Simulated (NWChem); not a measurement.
|  | SMILES | formula | geometry optimised at |
|---|---|---|---|
| A | [O](C)[In]([Cl])[Cl] | CH3Cl2InO | PBE0/def2-SVP |
| B | C[O][Bi]([Cl])[Cl] | CH3BiCl2O | PBE0/def2-SVP |
| C | C[O][Al]([Cl])[Cl] | CH3AlCl2O | PBE0/def2-SVP |
| D | [Cl][Sb]([O]C)[Cl] | CH3Cl2OSb | PBE0/def2-SVP |

Task: Rank by lowest singlet excitation energy, lowest first, as NWChem gives it at PBE0/def2-SVPD, TDA; def2 core potentials past Kr. Flexible species stand in one conformer each, which need not be the lowest.

Result: A (3.96 eV), B (4.74 eV), D (5.38 eV), C (6.22 eV)
